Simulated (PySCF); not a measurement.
Badger's rule along the sixth-period p block: bonds to Ge

r²SCAN in PySCF with def2-SVP on every atom (core potentials on Tl, Pb, Bi, At), for the lowest determinant that a PBE0 search found; no spin–orbit coupling. Badger's rule says that Re = d + c·k^(−1/3) for bonds between atoms of fixed rows.

```json
{"molecule": "GeBi", "state (unpaired electrons)": "doublet (π ↑)", "Re (Å)": "2.535", "k (mdyn/Å)": "1.89"}
{"molecule": "GeAt", "state (unpaired electrons)": "doublet (π ↑)", "Re (Å)": "2.628", "k (mdyn/Å)": "?"}
{"molecule": "GePb", "state (unpaired electrons)": "triplet (π ↑↑)", "Re (Å)": "2.656", "k (mdyn/Å)": "?"}
{"molecule": "TlGe", "state (unpaired electrons)": "quartet (σ ↑, π ↑↑)", "Re (Å)": "2.723", "k (mdyn/Å)": "0.782"}
```

Task: Fix c and d from GeBi and TlGe.

Result: c = (2.723 − 2.535)/(0.782^(−1/3) − 1.89^(−1/3)) = 0.680, d = 2.535 − c·1.89^(−1/3) = 1.985 Å.

Task: Predict k of the others and set the computed values beside them.

Result: 

| molecule | k by the rule | k computed | difference (%) |
| --- | --- | --- | --- |
| GeAt | 1.18 | 1.50 | -21 |
| GePb | 1.04 | 1.40 | -26 |

The rule misses by 24 % on average; it knows nothing of spin state or of how ionic a bond is, and both change along this series.

Spin–orbit coupling is left out, which matters for elements this heavy, above all for dissociation energies. States were picked by a PBE0 search and need not be the measured ground states.
